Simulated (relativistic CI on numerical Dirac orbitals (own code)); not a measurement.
## Calculated levels, Lv¹¹⁺

Method of calculation: Dirac-Coulomb-Breit CI, KLI orbitals optimised for each configuration, model QED (radiative potential, 1s self-energy scaled to tabulated hydrogen-like ionisation energies up to Z = 110 and extrapolated), unscaled Slater integrals (own radial code, finite nucleus).

CI space (outside the closed core [Xe] 4f14 5d10 5f14): 6s2.6p6.6d5, 6s2.6p6.6d4.7s, 6s2.6p6.6d4.6f, 6s2.6p6.6d4.7p, 6s2.6p5.6d6, 6s2.6p6.6d3.7s.7p, 6s2.6p6.6d3.6f.7s, 6s2.6p6.6d4.8s, 6s.6p6.6d6, 6s2.6p6.6d3.7s2, 6s2.6p6.6d2.6f.7s2, 6s2.6p6.6d2.7s2.7p, 6s2.6p6.6d2.7s2.8s, 6p6.6d7, 6p5.6d8. Double excitations out of closed p, d and f shells are left out; levels of such configurations are missing from the list, as are those of other unlisted configurations, and high levels can miss mixing partners.

The lowest level is 6s2.6p6.6d5 4P_5/2, with 29 % of that term; Hund's rules for 6s2.6p6.6d5 give 6S with J = 5/2, of which the calculation keeps J, while another term leads.

```tsv
No.	Configuration	Term	J	E (cm⁻¹)	%	Next component (%)	jj configuration (%)
1	6s2.6p6.6d5	4P	5/2	0.0	29	21 2D	6d5/2 (90)
2	6s2.6p6.6d5	6S	5/2	39003.7	38	23 2F	6d3/2^3 6d5/2^2 (85)
3	6s2.6p6.6d5	4G	7/2	54743.3	35	23 2F	6d3/2^3 6d5/2^2 (98)
4	6s2.6p6.6d5	4D	3/2	55505.7	41	31 4P	6d3/2^3 6d5/2^2 (97)
5	6s2.6p6.6d5	2H	11/2	58770.2	40	38 4G	6d3/2^3 6d5/2^2 (97)
6	6s2.6p6.6d5	4G	9/2	63249.4	35	26 2G	6d3/2^3 6d5/2^2 (94)
7	6s2.6p6.6d5	4D	5/2	65106.7	34	25 2D	6d3/2^3 6d5/2^2 (88)
8	6s2.6p6.6d5	4P	1/2	66540.5	47	24 2S	6d3/2^3 6d5/2^2 (84)
9	6s2.6p6.6d5	2F	7/2	72602.2	39	30 2G	6d3/2^3 6d5/2^2 (95)
10	6s2.6p6.6d5	2D	3/2	87795.0	57	22 4F	6d3/2^3 6d5/2^2 (78)
11	6s2.6p6.6d5	2D	5/2	92840.8	30	27 6S	6d3/2^2 6d5/2^3 (84)
12	6s2.6p6.6d5	4D	7/2	102675.5	52	38 4G	6d3/2^2 6d5/2^3 (97)
13	6s2.6p6.6d5	2I	11/2	105957.5	52	46 4G	6d3/2^2 6d5/2^3 (98)
14	6s2.6p6.6d5	4G	9/2	107218.3	56	38 2G	6d3/2^2 6d5/2^3 (94)
15	6s2.6p6.6d5	4D	1/2	108309.1	75	14 2S	6d3/2^2 6d5/2^3 (94)
16	6s2.6p6.6d5	4P	3/2	111976.8	51	35 4F	6d3/2^2 6d5/2^3 (95)
17	6s2.6p6.6d5	2F	5/2	113462.7	43	27 4D	6d3/2^2 6d5/2^3 (93)
18	6s2.6p6.6d5	2I	13/2	113935.4	100		6d3/2^2 6d5/2^3 (100)
19	6s2.6p6.6d5	2H	9/2	122933.7	52	47 4F	6d3/2^2 6d5/2^3 (99)
20	6s2.6p6.6d5	2G	7/2	123399.4	57	37 2F	6d3/2^2 6d5/2^3 (97)
21	6s2.6p6.6d5	4F	5/2	125349.8	63	23 2D	6d3/2^2 6d5/2^3 (96)
22	6s2.6p6.6d5	2D	3/2	128238.5	87	6 4D	6d3/2^2 6d5/2^3 (77)
23	6s2.6p6.6d5	4P	1/2	132528.2	38	31 2P	6d3/2^2 6d5/2^3 (75)
24	6s2.6p6.6d5	2G	7/2	133908.2	44	35 2F	6d3/2^2 6d5/2^3 (91)
25	6s2.6p6.6d5	2G	9/2	145095.1	74	13 2H	6d3/2^2 6d5/2^3 (93)
26	6s2.6p6.6d4.7s	4P	1/2	147321.3	45	31 6D	6d3/2^4 7s (87)
27	6s2.6p6.6d5	4P	5/2	155738.0	33	19 2F	6d3/2 6d5/2^4 (82)
28	6s2.6p6.6d5	2P	3/2	160818.8	67	28 2D	6d3/2^2 6d5/2^3 (90)
29	6s2.6p6.6d5	2D	5/2	164910.2	62	23 2F	6d3/2^2 6d5/2^3 (71)
30	6s2.6p6.6d5	4F	7/2	167574.8	29	29 2F	6d3/2 6d5/2^4 (97)
31	6s2.6p6.6d5	4D	3/2	170191.0	27	27 2D	6d3/2 6d5/2^4 (90)
32	6s2.6p6.6d5	2H	11/2	172351.2	57	27 2I	6d3/2 6d5/2^4 (98)
33	6s2.6p6.6d5	2G	9/2	179560.5	58	16 2H	6d3/2 6d5/2^4 (92)
34	6s2.6p6.6d4.7s	6D	3/2	184299.6	63	29 4P	6d3/2^3 6d5/2 7s (91)
35	6s2.6p6.6d5	2D	5/2	184332.3	66	20 2F	6d3/2 6d5/2^4 (78)
36	6s2.6p6.6d5	2G	7/2	187233.0	57	30 2F	6d3/2 6d5/2^4 (92)
37	6s2.6p6.6d5	2P	1/2	196739.6	54	28 2S	6d3/2 6d5/2^4 (80)
38	6s2.6p6.6d4.7s	6D	5/2	200429.0	56	13 4D	6d3/2^3 6d5/2 7s (75)
39	6s2.6p6.6d4.7s	2P	1/2	205055.9	33	30 4D	6d3/2^3 6d5/2 7s (78)
40	6s2.6p6.6d4.7s	6D	7/2	205545.8	30	25 4F	6d3/2^3 6d5/2 7s (84)
41	6s2.6p6.6d4.7s	4F	9/2	205996.9	34	19 2G	6d3/2^3 6d5/2 7s (90)
42	6s2.6p6.6d5	2D	3/2	216020.0	73	17 2P	6d3/2 6d5/2^4 (90)
43	6s2.6p6.6d4.7s	4H	7/2	217023.3	29	25 2G	6d3/2^3 6d5/2 7s (87)
44	6s2.6p6.6d4.7s	4D	3/2	219710.1	35	26 4F	6d3/2^3 6d5/2 7s (89)
45	6s2.6p6.6d4.7s	4G	5/2	223768.5	33	24 2F	6d3/2^3 6d5/2 7s (87)
```

Energies count from the lowest computed level. Filled j subshells are mostly left out of the jj labels.

The mean weight of the leading LS term, summed over parents, in these 45 levels is 49 %, and that of the leading jj configuration (from the same eigenvectors) 89 %, so jj coupling describes them better and the LS labels are nominal.

At this charge energies of transitions that change n are usually good to better than 1 %, and those within a shell (Δn = 0) to a few per cent. Terms inside the open d or f shell come out 10 to 20 % too wide with unscaled integrals. Levels and lines within the n = 5 or 6 shells can be off by up to 10 % or somewhat more, and those that change n by about 2 %, since core polarisation is missing.

LS names give the leading component of a level, which can be under half, so a name can repeat, a term be missing and a line seem to break the LS rules.

Run time: the calculation behind this took 3.7 s of wall time on one thread of Arm Neoverse N1. The host was shared with other jobs.
